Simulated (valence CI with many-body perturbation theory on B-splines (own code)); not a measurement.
# Forbidden lines of Fl⁴²⁺

Computed by relativistic CI+MBPT: four valence electrons over a frozen Dirac-Fock core [Xe] 4f14, a basis of 9 s, 9 p, 10 d, 8 f, 5 g, 3 h, 1 i functions for each j, with the one-electron correlation potential Σ1, the two-electron term Σ2, the three-electron term Σ3, Breit, model QED; selected CI, second order for the rest (own B-spline code, finite nucleus).

The last digits are not significant, and no measured levels were compared; by estimate large intervals hold to a few tenths of a per cent, small ones and those within an open d or f shell to about a per cent. The list stops below the first excitations out of the core. Only levels of the ground parity were solved; by the run's estimate the other parity begins above the list, which can be wrong where configurations are misplaced. The start configuration was taken from a lighter ion of the sequence.

Lines 51 to 69 of 69 in falling wavelength, among levels below 1108200 cm⁻¹, chosen from the decays that carry over 1 % of a level's rate. Wavelengths and rates use the calculated energies. Electric multipoles are in the length gauge, E1 and E2 with the static RPA response of the core. Weak lines are less certain than strong ones. Lines between different terms over intervals too small for the method are left out, as are lines whose strength nearly cancels. The highest levels of a list are the least certain.

Levels are named by their leading jj configuration (3d3/2^4 stands for four electrons in 3d with j = 3/2), which in mixed levels can hold well under half, so a name can repeat and another be missing. Letters in brackets count levels of one name in rising energy.

```tsv
λ vac (Å)	Upper	Lower	Type	A (s⁻¹)	Branch %
264.9	(5d3/2^2 5d5/2^2) J=2 [b]	(5d3/2^3 5d5/2) J=4	E2	2.81e+03	1.1
263.6	(5d3/2^3 5d5/2) J=2	(5d3/2^4) J=0	E2	4.04e+03	82.7
261.2	(5d3/2 5d5/2^3) J=5	(5d3/2^2 5d5/2^2) J=4 [a]	M1	1.60e+05	16.8
259.2	(5d3/2 5d5/2^3) J=1	(5d3/2^2 5d5/2^2) J=0 [a]	M1	8.06e+05	35.8
257.9	(5d3/2 5d5/2^3) J=1	(5d3/2^2 5d5/2^2) J=2 [a]	M1	9.11e+05	40.5
253.2	(5d3/2^2 5d5/2^2) J=2 [c]	(5d3/2^3 5d5/2) J=3	M1	6.34e+05	73.4
250.9	(5d3/2 5d5/2^3) J=2	(5d3/2^2 5d5/2^2) J=3 [a]	M1	3.58e+05	25.1
248.3	(5d3/2^2 5d5/2^2) J=2 [c]	(5d3/2^3 5d5/2) J=2	M1	2.19e+05	25.3
245.1	(5d3/2^2 5d5/2^2) J=4 [c]	(5d3/2^3 5d5/2) J=3	M1	2.30e+05	96.7
242.2	(5d3/2^2 5d5/2^2) J=2 [b]	(5d3/2^3 5d5/2) J=1	M1	2.40e+04	9.0
235.9	(5d3/2^2 5d5/2^2) J=4 [c]	(5d3/2^3 5d5/2) J=4	E2	2.42e+03	1.0
225.9	(5d3/2^2 5d5/2^2) J=2 [d]	(5d3/2^3 5d5/2) J=3	M1	1.18e+04	23.4
225.9	(5d3/2^2 5d5/2^2) J=2 [d]	(5d3/2^3 5d5/2) J=3	E2	6.08e+03	12.1
222.0	(5d3/2^2 5d5/2^2) J=2 [d]	(5d3/2^3 5d5/2) J=2	M1	2.31e+04	46.0
222.0	(5d3/2^2 5d5/2^2) J=2 [d]	(5d3/2^3 5d5/2) J=2	E2	2.06e+03	4.1
202.4	(5d3/2^2 5d5/2^2) J=2 [d]	(5d3/2^3 5d5/2) J=1	M1	1.67e+03	3.3
201.3	(5d3/2^2 5d5/2^2) J=0 [b]	(5d3/2^3 5d5/2) J=2	E2	1.61e+04	8.1
185.1	(5d3/2^2 5d5/2^2) J=0 [b]	(5d3/2^3 5d5/2) J=1	M1	1.72e+05	86.3
120.5	(5d3/2^2 5d5/2^2) J=2 [d]	(5d3/2^4) J=0	E2	2.26e+03	4.5
```

Timing: the run behind this took 2.4 min on one thread of Arm Neoverse V1. The host was shared with other jobs.
